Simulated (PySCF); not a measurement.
Intended: Cl$_{3}$Si (SMILES Cl[Si](Cl)Cl), doublet, geometry from GFN2-xTB, PBE/6-31G** run with PySCF.

Here is a job for PySCF.
```python
from pyscf import gto, scf, dft

mol = gto.Mole()
mol.atom = '''
Cl
Si 1 2.025287
Cl 2 2.025287 1 109.639204
Cl 2 2.025287 1 109.639204 3 -120.413838
'''
mol.basis = '6-31g**'
mol.spin = 2
mol.verbose = 4
mol.build()

mf = dft.UKS(mol)
mf.xc = 'pbe'
mf.kernel()
```

The log (banner, timings and long lists left out):

```
Traceback (most recent call last):
  File "input.py", line 13, in <module>
  File "site-packages/pyscf/gto/mole.py", line 2604, in build
  File "site-packages/pyscf/gto/mole.py", line 2392, in nelec
RuntimeError: Electron number 65 and spin 2 are not consistent
Note mol.spin = 2S = Nalpha - Nbeta, not 2S+1
```

Problem. Diagnose this run.

Solution. spin was given the multiplicity 2S+1, but PySCF reads 2S. The program stops before any SCF cycle: `RuntimeError: Electron number 65 and spin 2 are not consistent`. Mend: spin=1.
```diff
 mol.basis = '6-31g**'
-mol.spin = 2
+mol.spin = 1
 mol.build()
```
The mended run converges to -1669.39853 Eh.
